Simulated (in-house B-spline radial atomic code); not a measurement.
The numbers below are computed, except where a source is named.
No at several levels of theory

Ground configuration [Rn] 5f14 7s2. All numbers come from an all-electron radial atomic-structure program (B-spline basis), all electrons, at the radial basis limit. Mean-field, RPA, GW and linear-response runs are scalar-relativistic (one-electron X2C), no spin-orbit coupling, without Breit or QED terms, open shells spin-polarised at highest spin; the many-body runs on Dirac-Hartree-Fock orbitals are four-component, and their energies hold both.

Without the two-electron picture change, the correlation of inner shells comes somewhat too large for so heavy an element.

**Ionisation energy.** The reference is 6.626 eV (NIST, measured).

```
                                              method  value (eV)  minus reference (eV)
                    minus the highest LDA VWN5 level        4.31                 -2.32
              LDA VWN5, difference of total energies        6.92                 +0.29
                         minus the highest PBE level        4.09                 -2.53
                   PBE, difference of total energies        6.65                 +0.02
                                         G0W0 on PBE        6.64                 +0.01
                         exact exchange + RPA on PBE        6.97                 +0.34
                 exact exchange + RPA + SOSEX on PBE        6.61                 -0.02
                      minus the highest r2SCAN level        4.19                 -2.44
                r2SCAN, difference of total energies        6.41                 -0.22
                        minus the highest PBE0 level        4.65                 -1.98
                  PBE0, difference of total energies        6.47                 -0.16
                                        G0W0 on PBE0        6.71                 +0.08
             minus the highest B3LYP (VWN-RPA) level        4.61                 -2.01
       B3LYP (VWN-RPA), difference of total energies        6.73                 +0.10
                   minus the highest CAM-B3LYP level        5.64                 -0.98
                     minus the highest LC-wPBE level        6.43                 -0.20
                minus the highest Hartree-Fock level        5.63                 -1.00
          Hartree-Fock, difference of total energies        5.41                 -1.22
                                G0W0 on Hartree-Fock        6.65                 +0.02
                   MP2, difference of total energies        6.78                 +0.16
               CI + MBPT for the two outer electrons        6.58                 -0.05
Dirac-Fock + self-energy with TDHF screening (7s1/2)        6.35                 -0.27
```

(1) Which methods come closest, and which lies farthest off?

**Static dipole polarisability and C6** of two like species, by linear response:

```tsv
method	α (bohr³)	C6 (hartree·bohr⁶)
LDA VWN5	103.5	1373
PBE	114.3	1568
PBE0	121.5	1702
B3LYP (VWN-RPA)	110.2	1489
CAM-B3LYP	110.4	1496
LC-wPBE	128.9	1861
TDHF	146.8	2194
relativistic RPA (four-component TDHF)	142.8	2069
```

(2) What mean excitation energy do α and C6 imply in London's formula C6 = (3/4) α² ω?

(3) How do these compare with the recommended polarisability?

Run times on one thread of shared hosts: mean field, RPA, SOSEX and G0W0 on PBE, for the atom and its ion, 35 s (Arm Neoverse N1); TDDFT with PBE, 4.8 s (Arm Neoverse N1); CI + MBPT, 250 s (Intel Xeon Platinum 8488C); removal energies by the self-energy, 90 s (Arm Neoverse V2).

Answers

(1) Closest: G0W0 on PBE (+0.01 eV) and exact exchange + RPA + SOSEX on PBE (-0.02 eV). Farthest: minus the highest PBE level (-2.53 eV). The PBE level misses by -2.5 eV while the PBE energy difference misses by +0.02 eV: the semilocal potential lacks the −1/r tail and the energy is convex in the electron number, but total energies at whole numbers are far better.

(2) LDA VWN5: ω = 0.171 hartree; relativistic RPA (four-component TDHF): ω = 0.135 hartree. A method that puts the excitations lower gives a larger α and a smaller ω.

(3) The recommended value is 110 bohr³ (Schwerdtfeger and Nagle, table of static dipole polarizabilities (2023 update)). The methods run from -6 % to +33 %; B3LYP (VWN-RPA) is nearest (0 %).
